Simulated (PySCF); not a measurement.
Atoms are numbered as in `[CH2:1]=[CH:2][C:3](=[O:4])[O:5][CH2:6][CH3:7]` (H(Xn): hydrogen on atom n). Ha(C1) is cis to C3; Hb(C1) is trans to C3.

GIAO PBE0/pcSseg-1 shifts (PySCF 2.14, gas phase, non-relativistic, equivalent atoms averaged), each against references optimised in the same way as the molecule (TMS, H2O).

On the GFN2-xTB geometry: C3 172.3, C1 140.2, C2 136.7, C6 63.9, C7 16.1, O4 409.8, O5 222.9, Ha(C1) 6.98, H(C2) 6.32, Hb(C1) 6.20, H(C6) 4.24, H(C7) 1.38 ppm.

Q: What changes on the PBE0-D3(BJ)/def2-SVP geometry?

A: 
| atoms | δ (ppm) | change |
| --- | --- | --- |
| C3 | 169.5 | -2.8 |
| C1 | 141.5 | +1.3 |
| C2 | 136.1 | -0.6 |
| C6 | 61.2 | -2.7 |
| C7 | 15.3 | -0.8 |
| O4 | 406.9 | -2.9 |
| O5 | 221.4 | -1.5 |
| Ha(C1) | 6.96 | -0.02 |
| H(C2) | 6.20 | -0.12 |
| Hb(C1) | 6.10 | -0.10 |
| H(C6) | 3.92 | -0.32 |
| H(C7) | 1.32 | -0.06 |

Bonds between heavy atoms that differ most (equivalent bonds averaged): C6–C7 1.517 → 1.506 Å, C1–C2 1.325 → 1.334 Å, C2–C3 1.480 → 1.483 Å, O5–C6 1.427 → 1.425 Å. Mean change of bonds to hydrogen: C–H +0.012 Å.

Of two timed runs behind this (PBE0/pcSseg-1 NMR shielding; inputs of 15 atoms), the shorter needed 13 s of wall time and the longer 14 s, on one thread (processor not recorded).
